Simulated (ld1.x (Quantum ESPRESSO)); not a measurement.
## Building the RRKJ potential for Tl (Z = 81) (PBEsol, scalar-relativistic).

ld1.x (Quantum ESPRESSO) 7.5 input, shortened:

```
&input
   title='Tl', zed=81., rel=1, dft='PBESOL', iswitch=3,
   config='[Xe] 4f14 5d10 5f-2 6s1.75 6p1.25'
 /
 &inputp
   pseudotype=2, tm=.false., rho0=0.005, lloc=1,
   nlcc=.true., rcore=1.95
 /
4
6S  1  0   1.75   0.00  2.20  2.20  0.0
5D  3  2  10.00   0.00  1.90  1.90  0.0
5F  4  3  -2.00   0.14  2.50  2.50  0.0
6P  2  1   1.25   0.00  2.30  2.30  0.0
 &test
   configts(1)='5d10 6s1.75 6p1.25'
 /
```

All-electron outer shells of the reference configuration (PBEsol, scalar-relativistic, ld1.x):

```tsv
shell	level (eV)	outermost node (bohr)	outermost maximum (bohr)
4f	-114.59	–	0.36
5p	-76.60	0.50	0.90
5d	-15.96	0.53	1.11
6s	-9.93	1.04	2.08
6p	-2.58	1.23	2.87
```

Calculated quality:

| Quantity | Value |
| --- | --- |
| Cutoffs needed | 45 Ry and 50 Ry (the cutoffs (Ry, on a coarse ladder) from which the occupation-weighted sum of valence levels, in a spherical-Bessel basis at the reference potential, stays within 10 and 1 mRy of its value at 400 Ry) |
| Ghost test | no extra level below or beside the all-electron valence levels (s, d, f, p tested) (spherical-Bessel basis up to 400 Ry, 20 bohr box) |
| Largest excitation error | -310 meV (all-electron minus pseudo) for 5d9 6s0 6p0, out of 7 test configurations |

Generation and tests took about 4.2 s on one core of a shared server CPU.
